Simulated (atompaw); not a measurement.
PBE PAW (atompaw) dataset for praseodymium (Pr), scalar-relativistic all-electron reference.

- Element: Pr
- Generator: atompaw 4.2.0.5
- Type: PAW
- Functional: PBE
- Relativity: scalar-relativistic
- Frozen core: [Kr] 4d10
- Valence charge: 13
- Reference configuration: 4f3 5s2 5p6 5d0 6s2 6p0
- Partial waves: 5s (bound): rc 1.80 bohr; 6s (bound): rc 2.35 bohr; 5p (bound): rc 2.10 bohr; 6p (bound, empty): rc 3.00 bohr; 5d (bound, empty): rc 3.00 bohr; 5d channel at 0.45 Ry: rc 3.00 bohr; 4f (bound): rc 1.90 bohr; 4f channel at 1.45 Ry: rc 1.90 bohr
- Local potential: troulliermartins scheme with l = 4 at 1 Ry, radius 2.55 bohr
- Core correction: smooth core density matched at 2.80 bohr
- Augmentation charge: sinc compensation charge, radius 2.90 bohr; PAW radius 3.00 bohr; waves and projectors: custom polynom2 7 10 vanderbiltortho

Task: Does the generator finish with these settings?

Result: Yes, a potential is produced.

Task: Estimate the cutoffs (Ry, on a coarse ladder) from which the occupation-weighted sum of valence levels, in a spherical-Bessel basis at the reference potential, stays within 10 and 1 mRy of its value at 400 Ry.

Result: 25 Ry and 140 Ry.

Task: What does a ghost test show?

Result: No extra level below or beside the all-electron valence levels (s, p, d, f tested).

Task: Is the overlap operator S = 1 + Σ q|β⟩⟨β| positive definite (Bessel basis up to 400 Ry)?

Result: Yes: its lowest eigenvalue is 0.40 (p channel).

Task: Which valence shell sets the plane-wave cutoff?

Result: 4f: its level needs 55 Ry to come within 1 mRy, against 15 Ry for 5s.

Cost: the atompaw run behind this took 80 s on one thread (processor not recorded). The command was `atompaw < Pr.input > Pr.log`.
